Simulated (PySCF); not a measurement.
All of these have the formula [C6H6F]+. Method used: PySCF 2.14.0, density-fitted response routines, TDDFT wB97X-D/def2-SVPD, vertical, gas phase, core orbitals frozen in the response. Geometries: GFN2-xTB; one conformer of each isolated species. Triplets are in the Tamm–Dancoff approximation. 'Strongest' means the level of largest summed f among the lowest 8 singlets; it needn't be the same kind of state in each. Ions are computed without counter-ions or solvent.

Task: Rank by computed HOMO–LUMO gap, highest first.
A. `C=C(F)C[c+]1cc1`
B. `C#C/C(F)=C/[CH+]C`
C. `F[C@@H]1C=CC=C[CH+]1`
D. `C#C/C(F)=C\[CH+]C`
E. `C=C(C)C1=C(F)[CH+]1`
F. `FC1=CC=C[CH+]C1`

Result: E (9.00 eV), A (8.74 eV), C (8.23 eV), F (8.07 eV), D (7.95 eV), B (7.81 eV).

| SMILES | gap (eV) | f (S1) | f (strongest) | T1 (eV) | HOMO (eV) | first f ≥ 0.01 (nm) | S1 mainly |
| --- | --- | --- | --- | --- | --- | --- | --- |
| C=C(C)c1[cH+]c1F | 9.00 | 0.370 | 0.37 | 3.06 | -14.85 | 235 | H→L (98%) |
| C=C(F)C[c+]1cc1 | 8.74 | 0.055 | 0.21 | 3.97 | -13.91 | 271 | H→L (90%) |
| F[C@@H]1C=CC=C[CH+]1 | 8.23 | 0.076 | 0.39 | 2.41 | -15.50 | 317 | H→L (93%) |
| FC1=CC=C[CH+]C1 | 8.07 | 0.118 | 0.56 | 2.35 | -15.01 | 313 | H→L (98%) |
| C#C/C(F)=C\[CH+]C | 7.95 | 0.000 | 0.40 | 2.41 | -15.24 | 296 | H-1→L (96%) |
| C#C/C(F)=C/[CH+]C | 7.81 | 0.000 | 0.66 | 2.35 | -15.13 | 289 | H-1→L (95%) |

H and L stand for HOMO and LUMO.

Run times: 6 timed runs behind this (TDDFT wB97X-D/def2-SVPD; inputs of 13 atoms) needed 24 to 33 s of wall time each (median 28 s), on one thread of various Arm Neoverse and Intel Xeon processors. The hosts were shared, so the times are rough.
